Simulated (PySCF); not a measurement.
Here is a job for PySCF.
```python
from pyscf import gto, scf, cc

mol = gto.Mole()
mol.atom = '''
    C    -0.01166182   -0.08945283   -1.26513497
    C    -0.00757544   -0.00008331   -0.00740794
    H     0.04865840    0.76815996   -1.92812251
    H    -0.05703832   -1.03326988   -1.79977604
    O     0.10024135    0.07934483    1.19620992
    H    -0.67812734    0.16756814    1.79347667
'''
mol.basis = 'def2-sv(p)'
mol.charge = 1
mol.verbose = 4
mol.build()

mf = scf.RHF(mol)
mf.kernel()

mycc = cc.CCSD(mf)
mycc.direct = True
mycc.kernel()
print('E(CCSD) = %.10f' % mycc.e_tot)
mf.analyze()
```

Question: Estimate the SCF-reference HOMO energy that CCSD/def2-SV(P) in PySCF returns for this input.

Answer: -18.44 eV

Question: Give the SCF-reference HOMO-LUMO gap at the level CCSD/def2-SV(P).

Answer: 14.19 eV

Question: Predict the number of basis functions from CCSD/def2-SV(P).

Answer: 48
